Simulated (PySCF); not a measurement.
The aim was a calculation of C4H5N, charge +1, doublet, geometry from GFN2-xTB (a state made from the parent by changing its charge; the spin is typed, not shown lowest) with MP2/STO-3G (PySCF).

Input for PySCF:
```python
from pyscf import gto, scf, mp

mol = gto.M(
    atom='''
C 
C  1 1.372856
C  2 1.423281 1 106.889949
N  3 1.350320 2 108.564457 1 0.000001
C  4 1.350320 3 109.091187 2 -0.000001
H  1 1.073409 2 127.832912 3 180.000000
H  2 1.073409 1 127.832913 6 0.000001
H  3 1.077607 4 122.888248 5 -180.000000
H  4 1.014144 5 125.454407 1 180.000000
H  5 1.077607 4 122.888248 9 0.000000
''',
    basis='sto-3g',
    charge=1,
    spin=1,
    verbose=5,
)

mf = scf.UHF(mol)
mf.max_cycle = 3
mf.kernel()

pt = mp.MP2(mf)
pt.kernel()
print('E(MP2) = %.10f' % pt.e_tot)
```

What the program printed (banner, timings and long lists left out):

```
  beta  mo_energy =
[-15.79258642 -11.50482816 -11.50467891 -11.26876037 -11.26821013
  -1.59115724  -1.28190878  -1.22822622  -1.03273527  -1.00366294
  -0.99487175  -0.84579457  -0.81694981  -0.8100449   -0.74208696
  -0.73986264  -0.54804685  -0.20651513   0.04642501   0.16538019
   0.27505975   0.32292046   0.36729792   0.38131312   0.41302789
   0.50310891   0.51366028   0.65995598   0.68412367   0.83792003]
multiplicity <S^2> = 0.75942639  2S+1 = 2.0094043
E1 = -588.5715027890569  E2 = 221.45330273428308  Ecoul = 250.23925478957986  Exc = -28.785952055296775
cycle= 2 E= -206.029814468293  delta_E= -0.0555  |g|= 0.084  |ddm|= 0.457
  alpha mo_energy =
[-1.57012129e+01 -1.13897614e+01 -1.13894957e+01 -1.13215460e+01
 -1.13211186e+01 -1.54036937e+00 -1.28109670e+00 -1.22378217e+00
 -1.02167988e+00 -9.93383046e-01 -9.73731129e-01 -8.28068875e-01
 -8.17649785e-01 -8.10825103e-01 -7.60502922e-01 -7.58022971e-01
 -5.72985215e-01 -5.65967016e-01 -1.27519523e-02  9.34223805e-02
  3.11113879e-01  3.57658946e-01  3.82967221e-01  4.13706080e-01
  4.22292374e-01  4.89929932e-01  5.13415569e-01  6.58718030e-01
  7.22947662e-01  8.23093052e-01]
  beta  mo_energy =
[-15.70282848 -11.37906592 -11.37890377 -11.32009691 -11.3195599
  -1.52409214  -1.2719381   -1.1720992   -1.01154739  -0.98135549
  -0.95728557  -0.81467496  -0.80222172  -0.75678837  -0.75216308
  -0.75060502  -0.55886088  -0.15240474   0.10926445   0.16580454
   0.3122744    0.38301757   0.39060424   0.4269405    0.4414806
   0.49792127   0.52568993   0.66598694   0.73294157   0.83069209]
multiplicity <S^2> = 0.77505295  2S+1 = 2.024898
E1 = -588.475419604541  E2 = 221.35029618015207  Ecoul = 250.13526442677679  Exc = -28.784968246624715
cycle= 3 E= -206.036737837908  delta_E= -0.00692  |g|= 0.0368  |ddm|= 0.143
SCF not converged.
SCF energy = -206.036737837908 after 3 cycles  <S^2> = 0.77505295  2S+1 = 2.024898

******** <class 'pyscf.mp.ump2.UMP2'> ********
nocc = (np.int64(18), np.int64(17)), nmo = (30, 30)
E1 = -588.475419604541  E2 = 221.35029618015207  Ecoul = 250.13526442677679  Exc = -28.784968246624715
transform (ia|jb) incore
Init E(MP2) = -0.268461045711068
cycle = 1  E_corr(MP2) = -0.268423807230181  dE = 3.72384809e-05  norm(t2) = 0.00272659
cycle = 2  E_corr(MP2) = -0.268433503358582  dE = -9.6961284e-06  norm(t2) = 3.21238e-05
cycle = 3  E_corr(MP2) = -0.268433495536685  dE = 7.82189663e-09  norm(t2) = 4.59204e-07
E(UMP2) = -206.305171333445  E_corr = -0.268433495536685
E(SCS-UMP2) = -206.312621567167  E_corr = -0.275883729258645
E_corr(same-spin) = -0.0533497677523582
E_corr(oppo-spin) = -0.215083727784327
E(MP2) = -206.3051713334
```

Q: Diagnose this run.

A: max_cycle is too small for the SCF. The run doesn't converge: `SCF not converged.`. Mend: leave the default of 50.
```diff
 mf = scf.UHF(mol)
-mf.max_cycle = 3
 mf.kernel()
```
The mended run converges to -206.30381 Eh.
